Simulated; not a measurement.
Pulling on the Ge1–Cl3 bond in ClGeH (SMILES [Cl][GeH]) (multiplicity 1 held, fragments rigid). Energies count from the point at 2.207 Å.
Geometry at that point (charge 0, multiplicity 1):
```csv
atom,x (Å),y (Å),z (Å)
Ge,0.5286,-0.1625,0.5049
H,1.6204,-0.3833,-0.6516
Cl,-1.0904,0.3284,-0.9121
```

Restricted levels (R-, RO-) in cc, def2 and unpolarised 6-31G sets keep to the state of the molecule at rest. Active spaces are followed from a long bond inwards. Curves can end on different states.

Frozen-core correlation. Filled d and f shells under p-block atoms count as core.

Codes used: the program. Values without a source in brackets are computed.

R-PBE/def2-TZVPP gives 399.7 kJ/mol for the energy at R = 7.062 Å.

### Question
Where do these levels fall relative to PBE: R-r2SCAN/def2-TZVPP, R-wB97X-V/def2-TZVPP, R-MP2/def2-TZVPP, R-CCSD(T)/def2-TZVPP, SC-NEVPT2 on CASSCF(6,4)/def2-TZVPP, FIC-MRCISD+Q on CASSCF(6,4)/def2-TZVPP.

### Answer
R-r2SCAN/def2-TZVPP 34.1; R-wB97X-V/def2-TZVPP 170.4; R-MP2/def2-TZVPP 136.1; R-CCSD(T)/def2-TZVPP -1101.2; SC-NEVPT2 on CASSCF(6,4)/def2-TZVPP -9.4; FIC-MRCISD+Q on CASSCF(6,4)/def2-TZVPP -15.1 kJ/mol. 3 of 6 lie above PBE; the widest gap is to R-CCSD(T)/def2-TZVPP. At this distance restricted coupled cluster has turned over and puts the stretched molecule far below the bonded one, which is a failure of the method and not the bond's true energy.

Doubts at one or more of the structures used: a restricted determinant that unrestricted orbitals would lower (R-PBE/def2-TZVPP, R-r2SCAN/def2-TZVPP, R-wB97X-V/def2-TZVPP, R-MP2/def2-TZVPP, R-CCSD(T)/def2-TZVPP); other coupled-cluster roots lie near (R-CCSD(T)/def2-TZVPP); T1 above 0.05 (R-CCSD(T)/def2-TZVPP); active orbitals that take no part (SC-NEVPT2 on CASSCF(6,4)/def2-TZVPP, FIC-MRCISD+Q on CASSCF(6,4)/def2-TZVPP).
